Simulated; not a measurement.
The berkelium ion Bk93+, configuration [He] 2s1 7d1 (not the ground configuration). All-electron calculation, scalar-relativistic Kohn-Sham, SCAN, spin-polarised, spherical densities, finite nucleus; open shells are filled with parallel spins first (spin-orbit coupling, left out, can overturn this in heavy ions); meta-GGA in the generalised Kohn-Sham scheme; Fermi nuclear charge, rms radius 5.82 fm (estimated from 0.836 A^(1/3) + 0.57 fm). Program: a radial shooting solver on a logarithmic mesh with Libxc functionals.

Unscreened Slater integrals over Kohn-Sham orbitals (hartree). They are taken over the spin-up orbitals.

| integral | value |
|---|---|
| F0(7d,7d) | 1.2197 |
| F2(7d,7d) | 0.62884 |
| F4(7d,7d) | 0.44328 |
| F0(7d,2s) | 1.9345 |
| G2(7d,2s) | 0.15059 |
| F0(7d,1s) | 1.9820 |
| G2(7d,1s) | 0.010323 |
| F0(2s,2s) | 17.803 |
| F0(2s,1s) | 25.566 |
| G0(2s,1s) | 2.8857 |
| F0(1s,1s) | 76.888 |

Derived for the open shells (J is the average intra-shell exchange parameter used in DFT+U). 7d: Racah B = F2/49 - 5 F4/441 = 0.007808 hartree, C = 35 F4/441 = 0.03518 hartree, C/B = 4.51, F4/F2 = 0.705, J = (F2 + F4)/14 = 0.07658 hartree.

Timing: the calculation behind this took 0.06 s on one thread (processor not recorded).
